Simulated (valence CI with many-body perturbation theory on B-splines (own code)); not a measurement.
**Ac L: calculated level list**

Computed by relativistic CI+MBPT: four valence electrons over a frozen Dirac-Fock core [Kr], a basis of 7 s, 7 p, 8 d, 6 f, 4 g, 1 h functions for each j, with the one-electron correlation potential Σ1 (screened to all orders), the two-electron term Σ2, the three-electron term Σ3, Breit, model QED; selected single and double excitations, second order for the rest, scaled by the run's own slope (own B-spline code, finite nucleus).

No measured spectrum was set against this ion. As an estimate, large intervals hold to a few tenths of a per cent, small ones and those within an open d or f shell to about a per cent. Excitations out of the core, of the other parity, are not computed and may begin above about 173 eV (a cautious bound); beyond it only levels of the ground parity were kept, without lifetimes.

Levels 1 to 34 of 34, with energies above the lowest level, (4d3/2^4) J=0. "Leading %" is the weight of the configuration and term that name the level; weights of strongly mixed levels are sums over their largest components and can fall short. In the jj column 3d3/2^4 stands for four electrons in 3d with j = 3/2.

```csv
No.,Configuration,Term,J,E (cm⁻¹),Leading %,Second component,g,Leading jj
1,4d4,3P,0,0,61,24 % 4d4 5D,,4d3/2^4 (99 %)
2,4d4,5D,1,356130,55,45 % 4d4 3P,1.494,4d3/2^3 4d5/2 (99 %)
3,4d4,3F,4,408450,28,25 % 4d4 1G,1.057,4d3/2^3 4d5/2 (99 %)
4,4d4,5D,2,420280,28,20 % 4d4 1D,1.184,4d3/2^3 4d5/2 (97 %)
5,4d4,3F,3,432700,31,20 % 4d4 3G,1.102,4d3/2^3 4d5/2 (98 %)
6,4d4,5D,2,748110,58,14 % 4d4 3P,1.321,4d3/2^2 4d5/2^2 (98 %)
7,4d4,5D,0,748650,67,24 % 4d4 1S,,4d3/2^2 4d5/2^2 (99 %)
8,4d4,3H,4,763470,40,33 % 4d4 5D,1.139,4d3/2^2 4d5/2^2 (99 %)
9,4d4,5D,3,768670,48,28 % 4d4 3G,1.191,4d3/2^2 4d5/2^2 (97 %)
10,4d4,3H,5,786890,66,34 % 4d4 3G,1.083,4d3/2^2 4d5/2^2 (100 %)
11,4d4,1I,6,801910,55,45 % 4d4 3H,1.068,4d3/2^2 4d5/2^2 (100 %)
12,4d4,3D,1,805310,45,38 % 4d4 3P,1.045,4d3/2^2 4d5/2^2 (98 %)
13,4d4,3F,3,817010,45,22 % 4d4 3G,1.052,4d3/2^2 4d5/2^2 (99 %)
14,4d4,3G,4,822840,52,40 % 4d4 1G,1.033,4d3/2^2 4d5/2^2 (99 %)
15,4d4,3F,2,828200,34,29 % 4d4 3P,1.070,4d3/2^2 4d5/2^2 (99 %)
16,4d4,3F,2,879140,53,28 % 4d4 3P,0.968,4d3/2^2 4d5/2^2 (98 %)
17,4d4,3F,4,898930,64,30 % 4d4 1G,1.175,4d3/2^2 4d5/2^2 (99 %)
18,4d4,1D,2,950470,49,25 % 4d4 3P,1.094,4d3/2^2 4d5/2^2 (97 %)
19,4d4,1S,0,1019000,53,47 % 4d4 3P,,4d3/2^2 4d5/2^2 (94 %)
20,4d4,5D,4,1156400,42,24 % 4d4 3H,1.178,4d3/2 4d5/2^3 (98 %)
21,4d4,3F,3,1160300,40,35 % 4d4 5D,1.222,4d3/2 4d5/2^3 (98 %)
22,4d4,3D,1,1180600,45,30 % 4d4 3P,1.045,4d3/2 4d5/2^3 (99 %)
23,4d4,3G,5,1189300,66,34 % 4d4 3H,1.137,4d3/2 4d5/2^3 (100 %)
24,4d4,3H,6,1193600,55,45 % 4d4 1I,1.085,4d3/2 4d5/2^3 (100 %)
25,4d4,3F,2,1219800,45,36 % 4d4 3P,1.058,4d3/2 4d5/2^3 (98 %)
26,4d4,3D,3,1228200,37,29 % 4d4 1F,1.086,4d3/2 4d5/2^3 (99 %)
27,4d4,1S,0,1255800,68,26 % 4d4 3P,,4d3/2 4d5/2^3 (93 %)
28,4d4,3P,1,1285400,87,10 % 4d4 3D,1.391,4d3/2 4d5/2^3 (99 %)
29,4d4,3F,3,1287200,63,34 % 4d4 1F,1.057,4d3/2 4d5/2^3 (100 %)
30,4d4,1G,4,1291300,62,24 % 4d4 3F,1.052,4d3/2 4d5/2^3 (99 %)
31,4d4,1D,2,1303100,55,26 % 4d4 3P,1.117,4d3/2 4d5/2^3 (95 %)
32,4d4,3F,4,1591000,45,21 % 4d4 1G,1.170,4d5/2^4 (99 %)
33,4d4,1D,2,1628000,30,25 % 4d4 3P,1.135,4d5/2^4 (98 %)
34,4d4,3P,0,1725200,57,39 % 4d4 1S,,4d5/2^4 (96 %)
```

The ionisation energy to 4d3 4F_3/2 of the next ion comes out as 2763.7 eV (NIST: 2762 ± 4 eV (theoretical)). All 34 levels together are meant to be complete up to 1397900 cm⁻¹.

Run time: the calculation behind this needed 81 s on one thread of Intel Xeon at 2.3 GHz. The host was shared with other jobs, which can slow a run.
